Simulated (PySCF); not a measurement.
BI₂, charge +1, singlet, at a GFN2-xTB geometry (a state made from the parent by changing its charge) (core potentials on I); PySCF with MN15/def2-SVP.

The PySCF input:
```python
from pyscf import gto, scf, dft

mol = gto.M(
    atom='''
I    -0.00000000   -0.00000000   -1.97677716
B     0.00000000    0.00000000    0.00000000
I     0.00000000    0.00000000    1.97677716
''',
    basis='def2-svp',
    ecp={'I': 'def2-svp'},
    charge=1,
    verbose=4,
)

mf = dft.RKS(mol)
mf.xc = 'mn15'
mf.grids.becke_scheme = dft.gen_grid.stratmann
mf.kernel()
```

Output, abridged:

```
PySCF version 2.14.0

[INPUT] verbose = 4
[INPUT] num. atoms = 3
[INPUT] num. electrons = 54
[INPUT] charge = 1
[INPUT] spin (= nelec alpha-beta = 2S) = 0
[INPUT] symmetry False subgroup None
[INPUT] Mole.unit = angstrom
[INPUT] Symbol           X                Y                Z      unit          X                Y                Z       unit  Magmom
[INPUT]  1 I      0.000000000000   0.000000000000  -1.976777160000 AA    0.000000000000   0.000000000000  -3.735567441696 Bohr   0.0
[INPUT]  2 B      0.000000000000   0.000000000000   0.000000000000 AA    0.000000000000   0.000000000000   0.000000000000 Bohr   0.0
[INPUT]  3 I      0.000000000000   0.000000000000   1.976777160000 AA    0.000000000000   0.000000000000   3.735567441696 Bohr   0.0

nuclear repulsion = 150.579532769642
number of shells = 26
number of NR pGTOs = 146
number of NR cGTOs = 66
basis = def2-svp
ecp = {'I': 'def2-svp'}

******** <class 'pyscf.dft.rks.RKS'> ********
method = RKS
initial guess = minao
damping factor = 0
level_shift factor = 0
DIIS = <class 'pyscf.scf.diis.CDIIS'>
diis_start_cycle = 1
diis_space = 8
diis_damp = 0
SCF conv_tol = 1e-09
SCF conv_tol_grad = None
SCF max_cycles = 50
direct_scf = True
direct_scf_tol = 1e-13
XC library pyscf.dft.libxc version 7.1.2
    S. Lehtola, C. Steigemann, M. J. T. Oliveira, and M. A. L. Marques,  SoftwareX 7, 1–5 (2018)
XC functionals = mn15
    H. S. Yu, X. He, S. L. Li, and D. G. Truhlar,  Chem. Sci. 7, 5032–5051 (2016)
    H. S. Yu, X. He, S. L. Li, and D. G. Truhlar,  Chem. Sci. 7, 5032–5051 (2016)
radial grids:
    Treutler-Ahlrichs [JCP 102, 346 (1995); DOI:10.1063/1.469408] (M4) radial grids

becke partition: Stratmann, Scuseria, Frisch. CPL, 257, 213 (1996); DOI:10.1016/0009-2614(96)00600-8
pruning grids: <function nwchem_prune>
grids dens level: 3
symmetrized grids: False
atomic radii adjust function: <function treutler_atomic_radii_adjust>
small_rho_cutoff = 0
Set gradient conv threshold to 3.16228e-05
Initial guess from minao.
tot grids = 57968
init E= -557.313754023075
  HOMO = -1.47474064049788  LUMO = -1.07766782964475  gap/eV = 10.80490
cycle= 1 E= -615.647414436549  delta_E= -58.3  |g|= 4.74  |ddm|= 13.5
  HOMO = -0.282592259419191  LUMO = -0.211554776677981  gap/eV = 1.93303
cycle= 2 E= -614.814907851638  delta_E= 0.833  |g|= 3.94  |ddm|= 12.6
  HOMO = -0.457287690237753  LUMO = -0.0517881613191857  gap/eV = 11.03420
cycle= 3 E= -617.586952654707  delta_E= -2.77  |g|= 1.39  |ddm|= 5.71
  HOMO = -0.528415418576565  LUMO = -0.333601445755384  gap/eV = 5.30116
cycle= 4 E= -618.348356992241  delta_E= -0.761  |g|= 0.596  |ddm|= 2.34
  HOMO = -0.519049327525669  LUMO = -0.278416786957171  gap/eV = 6.54794
cycle= 5 E= -618.470196625653  delta_E= -0.122  |g|= 0.076  |ddm|= 0.601
  HOMO = -0.524346860773833  LUMO = -0.270421444189408  gap/eV = 6.90966
cycle= 6 E= -618.472098537691  delta_E= -0.0019  |g|= 0.00771  |ddm|= 0.118
  HOMO = -0.522824534218143  LUMO = -0.269621284941405  gap/eV = 6.89001
cycle= 7 E= -618.472117871071  delta_E= -1.93e-05  |g|= 0.00311  |ddm|= 0.0194
  HOMO = -0.523063301168188  LUMO = -0.270103530408056  gap/eV = 6.88339
cycle= 8 E= -618.472121524156  delta_E= -3.65e-06  |g|= 0.000691  |ddm|= 0.00452
  HOMO = -0.523031721500201  LUMO = -0.270092789357565  gap/eV = 6.88282
cycle= 9 E= -618.472121677507  delta_E= -1.53e-07  |g|= 0.000116  |ddm|= 0.00118
  HOMO = -0.523030504708896  LUMO = -0.270102895449672  gap/eV = 6.88251
cycle= 10 E= -618.472121682247  delta_E= -4.74e-09  |g|= 8.74e-06  |ddm|= 0.000182
  HOMO = -0.523030329129483  LUMO = -0.270101812393701  gap/eV = 6.88254
cycle= 11 E= -618.472121682272  delta_E= -2.52e-11  |g|= 3.01e-07  |ddm|= 1.2e-05
  HOMO = -0.52303035507989  LUMO = -0.270101763277475  gap/eV = 6.88254
Extra cycle  E= -618.472121682274  delta_E= -1.25e-12  |g|= 5.1e-07  |ddm|= 1.05e-06
converged SCF energy = -618.472121682274
```
